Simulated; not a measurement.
Ho II, 66 electrons, occupied as [Xe] 4f11 6s1. Calculated with a radial shooting solver on a logarithmic mesh with Libxc functionals: scalar-relativistic Kohn-Sham, LDA (Slater exchange, Perdew-Wang correlation), spin-unpolarised, spherical densities, point nucleus.

Unscreened Slater integrals over Kohn-Sham orbitals (hartree).

| integral | value |
|---|---|
| F0(6s,6s) | 0.24852 |
| F0(6s,4f) | 0.32327 |
| G3(6s,4f) | 0.012573 |
| F0(6s,5p) | 0.30895 |
| G1(6s,5p) | 0.024832 |
| F0(6s,5s) | 0.31419 |
| G0(6s,5s) | 0.012728 |
| F0(4f,4f) | 1.1209 |
| F2(4f,4f) | 0.51529 |
| F4(4f,4f) | 0.32013 |
| F6(4f,4f) | 0.22945 |
| F0(4f,5p) | 0.70957 |
| F2(4f,5p) | 0.24239 |
| G2(4f,5p) | 0.13385 |
| G4(4f,5p) | 0.10078 |
| F0(4f,5s) | 0.80946 |
| G3(4f,5s) | 0.15637 |
| F0(5p,5p) | 0.59385 |
| F2(5p,5p) | 0.31750 |
| F0(5p,5s) | 0.64142 |
| G1(5p,5s) | 0.42395 |
| F0(5s,5s) | 0.70544 |

Derived for the open shells (J is the average intra-shell exchange parameter used in DFT+U). 4f: F4/F2 = 0.621, F6/F2 = 0.445, J = (286 F2 + 195 F4 + 250 F6)/6435 = 0.04152 hartree.

Run time: the calculation behind this needed 0.19 s of wall time on one thread (processor not recorded).
